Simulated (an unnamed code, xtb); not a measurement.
One start relaxed at several levels (xtb for GFN2-xTB, else the unnamed code in def2-TZVP with def2 ECPs; correlated levels with the program's default frozen cores; the unnamed code runs restricted): [InI2]+ (intended: SMILES [I][In+][I]), every atom displaced at random, sigma 0.10 A.

```xyz
3

In     0.0880     0.0844    -0.0903
I     -2.4990    -0.9324    -0.6024
I      2.4110     0.8481     0.6927
```
Charge +1, spin multiplicity 1.

MP2 started from a stationary point reached with PBE0/def2-TZVP with def2 ECPs. Bonds are judged by distance (1.2 times the sum of covalent radii, 1.32 for bridging hydrogen, 1.5 where pieces are held stiffly; atoms across a flat four-ring of two O, N, S or halogen bridges, and doubly bridged s-block atoms, are not joined).

```
level     first stationary point  lowering from it (kcal/mol)  final structure  point group  I–In bonds (Å)  lowest mode (cm⁻¹)  rough cost (core-s, shared machine)
--------  ----------------------  ---------------------------  ---------------  -----------  --------------  ------------------  -----------------------------------
GFN2-xTB                 minimum                          0.0       same bonds          D∞h           2.719                  44                                    -
PBE                      minimum                          0.0       same bonds          D∞h           2.567                  51                                   40
PBE0                     minimum                          0.0       same bonds          D∞h           2.542                  54                                   90
MP2                      minimum                          0.0       same bonds          D∞h           2.515                  57       300 (from a pre-relaxed start)
```

GFN2-xTB: Another start of this set ends 21.1 kcal/mol lower at this level (I2 + In, closest contact In···I 3.38 Å; C2v).
